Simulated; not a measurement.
Results of a calculation; reference values are marked as such.
Ds I, configuration [Rn] 5f14 6d8 7s1 6f1 (a chosen configuration; the ground configuration is not known).

Level of theory: scalar-relativistic Kohn-Sham, PBE, spin-unpolarised, spherical densities, finite nucleus; Fermi nuclear charge, rms radius 6.05 fm (estimated from 0.836 A^(1/3) + 0.57 fm) (a radial shooting solver on a logarithmic mesh with Libxc functionals).

Energy parts (eV):
part                       energy
total                 -1215640.14
kinetic                1583836.16
electron-nucleus      -3216644.70
Hartree                 435098.75
exchange-correlation    -17930.34

Orbitals (lengths in bohr, moments of r in powers of bohr; <r^-3> diverges for s and p1/2):
orbital  occ.  eigenvalue (eV)     <r^-3>
1s          2        -182927.0          -
2s          2        -36906.68          -
2p          6        -28096.71     106400
3s          2        -9840.804          -
3p          6        -7483.641      27770
3d         10        -5994.446       2505
4s          2        -2780.889          -
4p          6        -2017.531       7994
4d         10        -1450.554      678.1
4f         14        -916.0459      158.9
5s          2        -708.1821          -
5p          6        -455.8273       2245
5d         10        -251.5295      166.7
6s          2        -126.6273          -
5f         14         -64.3039      27.25
6p          6         -61.1501      421.4
7s          1         -14.6263          -
6d          8         -13.4019      16.37
7p          0          -5.4116      32.36
7d          0          -1.0728     0.2648
6f          1          -0.4334  0.0005065

The highest occupied level is 6f at -0.433 eV. The configuration is held as typed, so some empty levels lie below it. The density falls to 0.001 e/bohr^3 at r = 4.13 bohr. The electron density at the nucleus is 3.363e+07 e/bohr^3 (large components only). Summed over all electrons, <r^2> = 393.7 bohr^2, which gives a Langevin (diamagnetic) susceptibility term of -312 x 10^-6 cm^3/mol.

Run time: the calculation behind this took 0.32 s of wall time on one thread (processor not recorded).
